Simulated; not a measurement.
Consider the formal exchange of groups at the Si–Al bond: `[CH3][AlH][SiH2]S` + `C=CCN` → `NC[SiH2]S` + `C=[CH][AlH][CH3]`.

Computed with an electronic-structure code on PBE0-D4/def2-TZVP structures; ΔE is electronic, products minus reactants. CCSD(T)/CBS adds triple-zeta CCSD(T) − MP2 to the extrapolated MP2 energy (def2 sets, frozen cores). DFT in def2-TZVPP. B3LYP here is the variant with VWN-RPA as its local correlation; programs differ in this. Each species was taken in one conformer, which may not be the lowest.

```tsv
level	ΔE (kcal/mol)	difference from CCSD(T)/CBS
PBE-D4	-3.3	2.8
r2SCAN-D4	-5.7	0.4
PBE0-D4	-3.6	2.5
B3LYP-D4	-6.1	0.0
ωB97X-V	-5.7	0.4
ωB97M-V	-7.9	-1.8
B2PLYP	-6.5	-0.4
PBE	-2.8	3.3
r2SCAN	-5.6	0.5
PBE0	-3.3	2.8
B3LYP	-5.5	0.6
HF/def2-TZVPP	-6.0	0.1
MP2/def2-TZVPP	-7.8	-1.7
SCS-MP2/def2-TZVPP	-7.3	-1.2
CCSD/def2-TZVPP	-5.7	0.4
CCSD(T)/def2-TZVPP	-5.8	0.3
HF/def2-QZVPP	-6.2	-0.1
MP2/def2-QZVPP	-8.0	-1.9
SCS-MP2/def2-QZVPP	-7.5	-1.4
HF/CBS(def2)	-6.2	-0.1
MP2/CBS(def2)	-8.0	-1.9
CCSD/CBS(def2)	-6.0	0.1
CCSD(T)/CBS	-6.1	0
```

Largest T1 diagnostic among the species: 0.011.

CCSD(T)/CBS has its own doubt, a few kJ/mol and more with outer-core shells, so smaller differences from it don't rank the levels.

Wall-clock times of runs on species here (11 atoms): PBE-D4/def2-TZVPP single point (4 runs), 1.9 to 2.5 s each on 2 to 4 threads; PBE0-D4/def2-TZVP vibrational analysis (2 runs), 86 s to 2.9 min each on 2 threads. The processor was Arm Neoverse V1 (where recorded). Some hosts were shared, and the program was a development build.
